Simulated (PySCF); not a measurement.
First hyperpolarisability: SMILES CC(C)c1ccc(C#N)cc1, C10H11N

Geometry:
```json
{"atom": "C1", "x (Å)": "-2.505", "y (Å)": "-0.962", "z (Å)": "0.593"}
{"atom": "C2", "x (Å)": "-1.932", "y (Å)": "0.210", "z (Å)": "-0.204"}
{"atom": "C3", "x (Å)": "-2.578", "y (Å)": "1.534", "z (Å)": "0.203"}
{"atom": "C4", "x (Å)": "-0.424", "y (Å)": "0.271", "z (Å)": "-0.093"}
{"atom": "C5", "x (Å)": "0.202", "y (Å)": "0.483", "z (Å)": "1.144"}
{"atom": "C6", "x (Å)": "1.585", "y (Å)": "0.540", "z (Å)": "1.250"}
{"atom": "C7", "x (Å)": "2.383", "y (Å)": "0.385", "z (Å)": "0.106"}
{"atom": "C8", "x (Å)": "3.810", "y (Å)": "0.442", "z (Å)": "0.205"}
{"atom": "N9", "x (Å)": "4.966", "y (Å)": "0.488", "z (Å)": "0.284"}
{"atom": "C10", "x (Å)": "1.770", "y (Å)": "0.172", "z (Å)": "-1.137"}
{"atom": "C11", "x (Å)": "0.384", "y (Å)": "0.118", "z (Å)": "-1.225"}
{"atom": "H12", "x (Å)": "-3.593", "y (Å)": "-1.037", "z (Å)": "0.445"}
{"atom": "H13", "x (Å)": "-2.325", "y (Å)": "-0.839", "z (Å)": "1.672"}
{"atom": "H14", "x (Å)": "-2.051", "y (Å)": "-1.916", "z (Å)": "0.285"}
{"atom": "H15", "x (Å)": "-2.165", "y (Å)": "0.037", "z (Å)": "-1.268"}
{"atom": "H16", "x (Å)": "-2.177", "y (Å)": "2.373", "z (Å)": "-0.385"}
{"atom": "H17", "x (Å)": "-3.668", "y (Å)": "1.497", "z (Å)": "0.050"}
{"atom": "H18", "x (Å)": "-2.401", "y (Å)": "1.756", "z (Å)": "1.267"}
{"atom": "H19", "x (Å)": "-0.402", "y (Å)": "0.606", "z (Å)": "2.045"}
{"atom": "H20", "x (Å)": "2.060", "y (Å)": "0.705", "z (Å)": "2.218"}
{"atom": "H21", "x (Å)": "2.387", "y (Å)": "0.051", "z (Å)": "-2.029"}
{"atom": "H22", "x (Å)": "-0.086", "y (Å)": "-0.048", "z (Å)": "-2.198"}
```

Method: PySCF 2.14.0, quadratic response CAM-B3LYP/def2-SVPD first hyperpolarisability, Taylor convention, gas phase. Geometry: PBE0-D3(BJ)/def2-SVP.

What is the first hyperpolarisability, and how does it disperse?

In au, Taylor convention; the vector part is βᵢ = ⅓ Σⱼ (βᵢⱼⱼ + βⱼᵢⱼ + βⱼⱼᵢ); β∥ is 3/5 of the vector part along the dipole, the dipole points from − to +:
| process | λ (nm) | β vector norm | β∥ | β HRS | depolarisation ratio |
| --- | --- | --- | --- | --- | --- |
| static β(0;0,0) | ∞ | 121.5 | 72.9 | 70.7 | 2.55 |
| second harmonic β(−2ω;ω,ω) | 1907 | 132.3 | 79.3 | 75.7 | 2.61 |
| Pockels β(−ω;ω,0) | 1907 | 125.0 | 75.0 | – | – |
| second harmonic β(−2ω;ω,ω) | 1064 | 161.7 | 97.0 | 89.2 | 2.78 |
| Pockels β(−ω;ω,0) | 1064 | 133.1 | 79.8 | – | – |

Which lowest excitations, dipole and polarisabilities go with it?

S1 5.21 eV (f = 0.002); S2 5.57 eV (f = 0.326); S3 6.63 eV (f = 0.347); dipole 5.48 D; isotropic α 123.3 au static, 123.8 au at 1907 nm, 124.8 au at 1064 nm, 125.2 au at 953.5 nm, 130.0 au at 532 nm.

Cost: the PySCF run behind this (22 atoms in its input) took 2.6 min (wall time) on one thread of Arm Neoverse V2, with a peak memory of 1.4 GiB. The host was shared, so the time is rough.
